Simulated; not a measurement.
The structure below was handed to an optimiser as a first guess. [Be(Me)2]+ (intended: bonds 2 Be–C, 6 C–H), all coordinates scaled by 0.88.

```xyz
9

Be     0.0000     0.0000     0.0000
C      1.1803     0.1573    -0.9429
H      1.8197    -0.5566    -0.8918
H      1.6958     0.9531    -0.7949
H      0.9374     0.1969    -1.8705
C     -1.1803    -0.1573     0.9429
H     -1.6960    -0.9530     0.7947
H     -1.8195     0.5568     0.8921
H     -0.9374    -0.1973     1.8704
```
Charge +1, spin multiplicity 2.

Where does a relaxation with r2SCAN/def2-TZVP, unrestricted take it?

After 6 energy evaluations the energy has fallen by 92.0 kcal/mol and the intended bonds are there. The end point (D3d): very flat minimum (lowest mode 17 cm⁻¹; its symmetry is not resolved).

Final geometry:
Bonds (Å): Be1–C2 1.768, Be1–C6 1.768, C2–H3 1.092, C2–H4 1.092, C2–H5 1.092, C6–H7 1.092, C6–H8 1.092, C6–H9 1.092; angles (°): C2–Be1–C6 180.0, Be1–C2–H3 103.0, Be1–C2–H4 103.0, Be1–C2–H5 103.0, H3–C2–H4 115.1, H3–C2–H5 115.1, H4–C2–H5 115.1, Be1–C6–H7 103.0, Be1–C6–H8 103.0, Be1–C6–H9 103.0, H7–C6–H8 115.1, H7–C6–H9 115.1, H8–C6–H9 115.1.

At the end point <S²> = 0.76. Bonds are judged by distance (1.2 times the sum of covalent radii, 1.32 for bridging hydrogen, 1.5 where pieces are held stiffly; atoms across a flat four-ring of two O, N, S or halogen bridges, and doubly bridged s-block atoms, are not joined).
